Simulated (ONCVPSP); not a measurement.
**californium: ONCV pseudisation with PBEsol, scalar-relativistic reference atom.**

```
Element                 : californium (Cf)
Generator               : ONCVPSP 4.0.1
Type                    : optimised norm-conserving Vanderbilt (ONCV)
Functional              : PBEsol
Relativity              : scalar-relativistic
Frozen core             : [Xe] 4f14 5d10
Valence charge          : 20
Reference configuration : 5f10 6s2 6p6 7s1.5 (charge +0.5)
Partial waves           : 6s+7s: rc 1.90 bohr, ncon 3, nbas 7, qcut 6.9 1/bohr, 2 projectors; 6p: rc 1.90 bohr, ncon 4, nbas 7, qcut 4.5 1/bohr, 2 projectors, debl 2.6 Ha; d scattering state at 0.05 Ha: rc 1.75 bohr, ncon 4, nbas 8, qcut 5.3 1/bohr, 2 projectors, debl 1.5 Ha; 5f: rc 0.95 bohr, ncon 4, nbas 8, qcut 10.1 1/bohr, 1 projector
Local potential         : polynomial inside 0.85 bohr (lpopt 1, dvloc0 3 Ha)
Core correction         : Teter function fitted to the true core (icmod 2), fcfact 0.45
```

- Cutoffs needed: 275 Ha and 313 Ha (the cutoffs (Ha) at which the residual kinetic energy of the hardest occupied pseudo-wave falls to 1 and 0.1 mHa per electron)
- Ghost test: ghosts flagged at negative energy: s at -410.8 eV, p at -74.5 eV; GHOST(+) flagged for d at 40.8 eV; a true bound ghost makes a file unfit for plane-wave use
- Largest excitation error: -90 meV (all-electron minus pseudo) for 5f10 6s1 6p6 7s2, out of 4 test configurations
- rms error of d²Exc/dni dnj: 4.28 mHa without and 0.84 mHa with the model core

The ONCVPSP run behind this took 5.5 s of wall time on one thread (processor not recorded).
